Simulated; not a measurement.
C2H3F2Si, SMILES `[CH]=C[SiH](F)F` radical. The species carries charge 0 and has multiplicity 2.

```xyz
8

C     1.222   -0.659   -1.127
C    -0.041   -0.475   -0.854
Si   -0.488    0.406    0.706
F    -1.409   -0.515    1.614
F    -1.345    1.702    0.381
H     2.174   -0.427   -0.666
H    -0.818   -0.832   -1.531
H     0.704    0.801    1.478
```

Task: List the harmonic frequencies (cm⁻¹, unscaled) at PBE0-D4/def2-TZVP. (An estimate is asked.)

Result: The calculation gave: 65, 205, 212, 286, 388, 616, 717, 826, 829, 884, 896, 898, 956, 1159, 1651, 2286, 3111, 3235.

Task: Is this a minimum?

Result: Yes, all 18 modes are real.

Task: Give the ideal-gas thermochemistry at 298.15 K and 1 bar (rigid rotor, harmonic oscillator; point group Cs, symmetry number 1).

Result: Zero-point energy 115.0 kJ/mol; H(298) − E = 133.5 kJ/mol; entropy 334.0 J/(mol·K), of which translation 165.4, rotation 110.1, vibration 52.7, electronic 5.8; G(298) − E = 33.9 kJ/mol. Modes under 100 cm⁻¹ are hindered rotations or soft bends, so the harmonic entropy is rough.

Wall-clock times of runs on this molecule (8 atoms): PBE0-D4/def2-TZVP relaxation, 12 s; PBE0-D4/def2-TZVP vibrational analysis, 59 s. They ran on 4 threads (processor not recorded). The program was a development build.
